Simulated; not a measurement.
All-electron atom: Dy2+ in [Xe] 4f9 6s1 (not the ground configuration). Calculated with a radial shooting solver on a logarithmic mesh with Libxc functionals: Dirac Kohn-Sham, LDA (Slater exchange, Perdew-Zunger correlation), spin-unpolarised, spherical densities, point nucleus; open shells fill j = l - 1/2 first.

Normalised radial functions P(r) = r R(r) (large component), r in bohr:

r,5p1/2,4f7/2,6s1/2
0.001885,0.0073,0.0000,0.0294
0.002554,0.0107,0.0000,0.0364
0.003434,0.0157,0.0000,0.0441
0.004654,0.0235,0.0000,0.0522
0.006307,0.0354,0.0000,0.0594
0.00848,0.0528,0.0000,0.0635
0.01149,0.0787,0.0001,0.0617
0.01558,0.1141,0.0002,0.0498
0.02111,0.1583,0.0006,0.0240
0.02838,0.2029,0.0016,-0.0150
0.03846,0.2326,0.0046,-0.0622
0.05213,0.2152,0.0127,-0.0972
0.07008,0.1196,0.0321,-0.0909
0.09498,-0.0657,0.0775,-0.0222
0.1287,-0.2685,0.1704,0.0863
0.1731,-0.3295,0.3300,0.1461
0.2346,-0.1139,0.5716,0.0676
0.3179,0.2909,0.8498,-0.1195
0.4274,0.5020,1.0587,-0.2108
0.5792,0.2149,1.1076,-0.0498
0.785,-0.4217,0.9727,0.2389
1.055,-0.8972,0.7340,0.3342
1.43,-0.9252,0.4713,0.0827
1.939,-0.6029,0.2561,-0.3532
2.606,-0.2610,0.1165,-0.6352
3.532,-0.0672,0.0398,-0.5929
4.787,-0.0091,0.0092,-0.3251
6.436,-0.0006,0.0013,-0.1014
8.723,0.0000,0.0001,-0.0147

5p1/2: eigenvalue -48.802 eV, 3 radial nodes at r = 0.0863, 0.257, 0.647 bohr, <r> = 1.42 bohr, 90 % of the charge inside 2.08 bohr. 4f7/2: eigenvalue -25.613 eV, 0 radial nodes, <r> = 0.817 bohr, 90 % of the charge inside 1.40 bohr. 6s1/2: eigenvalue -16.907 eV, 5 radial nodes at r = 0.0256, 0.101, 0.264, 0.611, 1.52 bohr, <r> = 3.22 bohr, 90 % of the charge inside 4.59 bohr.

Cost: the run behind this took 0.34 s (wall time) on one thread (processor not recorded).
